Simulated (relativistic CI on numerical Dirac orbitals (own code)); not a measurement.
## Sensitivity of the levels of Lv LXXVII to α and to the nuclear radius

These numbers are calculated, not measured: Dirac-Coulomb-Breit CI, separate exchange-only KLI orbitals for each configuration, derivatives by finite differences, unscaled Slater integrals, QED left out (own radial code, finite nucleus).

Configuration list (outside the closed core [Ar] 3d10 4s2): 4p⁶4d⁴, 4p⁶4d³4f, 4p⁶4d²4f², 4p⁵4d⁵, 4p⁶4d²5s². Levels of other configurations are missing.

With x = (α/α₀)² − 1 an excitation energy changes as ω = ω₀ + qx; K = 2q/ω₀ is the relative enhancement. Terms are leading LS components, so labels can repeat. The field-shift factor is F = δν/δ⟨r²⟩ for the transition from the lowest level.

Lowest level 4p⁶4d⁴ ³P0.

| Level | ω₀ (cm⁻¹) | q (cm⁻¹) | K | F (GHz/fm²) |
| --- | --- | --- | --- | --- |
| 4p⁶4d⁴ ⁵D1 | 1461198 | 1.6e+06 | 2.19 | 625 |
| 4p⁶4d⁴ ¹G4 | 1538710 | 1.593e+06 | 2.07 | 631 |
| 4p⁶4d⁴ ¹D2 | 1564654 | 1.602e+06 | 2.05 | 635 |
| 4p⁶4d⁴ ³F3 | 1581850 | 1.6e+06 | 2.02 | 636 |
| 4p⁶4d⁴ ⁵D2 | 2970501 | 3.199e+06 | 2.15 | 1250 |
| 4p⁶4d⁴ ⁵D0 | 2976853 | 3.204e+06 | 2.15 | 1260 |
| 4p⁶4d⁴ ³H4 | 2999183 | 3.198e+06 | 2.13 | 1260 |
| 4p⁶4d⁴ ⁵D3 | 3010129 | 3.202e+06 | 2.13 | 1260 |
| 4p⁶4d⁴ ³H5 | 3032293 | 3.192e+06 | 2.11 | 1260 |
| 4p⁶4d⁴ ¹I6 | 3053610 | 3.187e+06 | 2.09 | 1260 |
| 4p⁶4d⁴ ³D1 | 3067538 | 3.204e+06 | 2.09 | 1260 |
| 4p⁶4d⁴ ³F3 | 3077476 | 3.195e+06 | 2.08 | 1260 |
| 4p⁶4d⁴ ³G4 | 3090366 | 3.195e+06 | 2.07 | 1260 |
| 4p⁶4d⁴ ³F2 | 3099061 | 3.199e+06 | 2.06 | 1270 |
| 4p⁶4d⁴ ³F2 | 3172511 | 3.203e+06 | 2.02 | 1280 |
| 4p⁶4d⁴ ³F4 | 3206909 | 3.203e+06 | 2 | 1280 |
| 4p⁶4d⁴ ¹D2 | 3292143 | 3.211e+06 | 1.95 | 1290 |
| 4p⁶4d⁴ ¹S0 | 3401216 | 3.22e+06 | 1.89 | 1300 |
| 4p⁵4d⁵ ³F°4 | 4228551 | 1.89e+06 | 0.894 | 1370 |
| 4p⁵4d⁵ ³P°2 | 4264965 | 1.892e+06 | 0.887 | 1370 |
| 4p⁵4d⁵ ³D°3 | 4343549 | 1.897e+06 | 0.873 | 1380 |
| 4p⁵4d⁵ ³D°1 | 4380437 | 1.807e+06 | 0.825 | 1390 |
| 4p⁶4d⁴ ⁵D4 | 4513637 | 4.803e+06 | 2.13 | 1890 |

At this charge energies of transitions that change n are usually good to better than 1 %, and those within a shell (Δn = 0) to a few per cent.
